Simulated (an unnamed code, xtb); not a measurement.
One start, two levels: GeI4, start shape: square planar.

```xyz
5

Ge     0.0000     0.0000     0.0000
I     -0.1354     1.8877    -1.7327
I     -2.4365     0.4421     0.6720
I      0.1354    -1.8877     1.7327
I      2.4365    -0.4421    -0.6720
```
Charge 0, spin multiplicity 1.

With GFN2-xTB as run in xtb 6.7.1 the first stationary point (first-order saddle, 39i cm⁻¹; D4h, square planar, probably held by the symmetry of the start) lies 0.322 eV below the start; after following the imaginary mode down by a further 1.78 eV, the intended bonds are there, in a shape that is tetrahedral; point group Td.

Q: What does PBE0/def2-TZVP with def2 ECPs, restricted as run in the unnamed code give from the same start?

A: The same connectivity: the first stationary point (first-order saddle, 52i cm⁻¹; D4h, square planar, probably held by the symmetry of the start) lies 0.015 eV below the start; after following the imaginary mode down by a further 2.21 eV, the intended bonds are there, in a shape that is tetrahedral; point group Td.
Bond lengths (Å): Ge1–I2 2.506, Ge1–I3 2.506, Ge1–I4 2.506, Ge1–I5 2.506; angles (°): I2–Ge1–I3 109.5, I2–Ge1–I4 109.4, I2–Ge1–I5 109.5, I3–Ge1–I4 109.5, I3–Ge1–I5 109.4, I4–Ge1–I5 109.5.  Bonds are judged by distance (1.2 times the sum of covalent radii, 1.32 for bridging hydrogen, 1.5 where pieces are held stiffly; atoms across a flat four-ring of two O, N, S or halogen bridges, and doubly bridged s-block atoms, are not joined).
